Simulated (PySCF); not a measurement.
## Frontier levels across methods

Species: C2H7FOSi2.
Numbering: `[F:1]/[CH:2]=[CH:3]/[SiH2:4][O:5][SiH3:6]` (hydrogens: H7 on C2; H8 on C3; H9, H10 on Si4; H11, H12, H13 on Si6)

Cartesian coordinates in Å at the PBE0-D3(BJ)/def2-SVP level; atoms count from 1:
```xyz
13
C2H7FOSi2 angstrom
F     -3.1862    1.5075    0.5392
C     -2.0419    0.9075    0.2361
C     -1.9124   -0.4148    0.1490
Si    -0.2876   -1.1940   -0.2861
O      0.8282    0.0266   -0.4535
Si     2.3510    0.5469   -0.0523
H     -1.2306    1.6243    0.0693
H     -2.8032   -1.0262    0.3359
H     -0.3874   -1.9498   -1.5695
H      0.1479   -2.1460    0.7826
H      3.3191   -0.5910   -0.0769
H      2.7687    1.5798   -1.0413
H      2.3435    1.1465    1.3160
```

Basis pcSseg-1 throughout (PySCF), one geometry. Isolated species at its PBE0-D3(BJ)/def2-SVP geometry (one conformer only).

Problem. How do the orbital energies, the gap and the dipole change with the method?

Solution. 
| method | kind | HOMO (eV) | LUMO (eV) | gap (eV) | μ (D) | SCF cycles |
| --- | --- | --- | --- | --- | --- | --- |
| BLYP | GGA | -6.37 | -1.06 | 5.31 | 0.89 | 16 |
| B97-D | GGA | -6.50 | -1.11 | 5.39 | 0.93 | 16 |
| OPBE | GGA | -6.51 | -1.11 | 5.40 | 0.83 | 16 |
| PBE | GGA | -6.53 | -1.21 | 5.32 | 0.87 | 16 |
| KT2 | GGA | -6.56 | -1.18 | 5.38 | 0.95 | 17 |
| KT3 | GGA | -6.56 | -1.14 | 5.41 | 0.90 | 17 |
| BP86 | GGA | -6.64 | -1.31 | 5.33 | 0.90 | 15 |
| LDA | LDA | -6.70 | -1.44 | 5.26 | 1.01 | 16 |
| B97-2 | global hybrid | -7.51 | -0.27 | 7.24 | 1.07 | 14 |
| B3LYP | global hybrid | -7.52 | -0.43 | 7.09 | 1.07 | 13 |
| PBE0 | global hybrid | -7.77 | -0.22 | 7.55 | 1.07 | 13 |
| mPW1PW91 | global hybrid | -7.79 | -0.24 | 7.56 | 1.10 | 13 |
| BHandHLYP | global hybrid | -8.83 | 0.90 | 9.73 | 1.26 | 13 |
| CAM-B3LYP | range-separated hybrid | -9.08 | 0.98 | 10.05 | 1.15 | 13 |
| wB97X-D | range-separated hybrid | -9.63 | 1.60 | 11.23 | 1.14 | 13 |
| HF | Hartree–Fock | -10.41 | 3.28 | 13.69 | 1.37 | 11 |
| LC-wPBE | range-separated hybrid | -10.45 | 2.12 | 12.58 | 1.13 | 13 |

The HOMO spans 4.08 eV, from BLYP down to LC-wPBE, and the gap runs from 5.26 eV (LDA) to 13.69 eV (HF). Over the methods BLYP (0 %), B97-D (0 %), OPBE (0 %), PBE (0 %), KT2 (0 %), KT3 (0 %), BP86 (0 %), LDA (0 %), B97-2 (21 %), B3LYP (20 %), PBE0 (25 %), mPW1PW91 (25 %), BHandHLYP (50 %), HF (100 %), a straight line through the gap against the share of exact exchange rises by 0.84 eV for each 10 % (correlation coefficient 0.999). The dipole ranges from 0.83 D (OPBE) to 1.37 D (HF). This basis has no diffuse functions.

Time and hardware: 17 timed runs behind this (inputs of 13 atoms) took 6.9 to 23 s of wall time each (median 17 s), on one thread of Arm Neoverse V1. For example: HF/pcSseg-1 NMR shielding, 6.9 s; B97-2/pcSseg-1 NMR shielding, 13 s; wB97X-D/pcSseg-1 NMR shielding, 16 s; B97-D/pcSseg-1 NMR shielding, 19 s; BLYP/pcSseg-1 NMR shielding, 20 s; LC-wPBE/pcSseg-1 NMR shielding, 23 s. This isn't a like-for-like benchmark. The hosts were shared, so the times are rough.
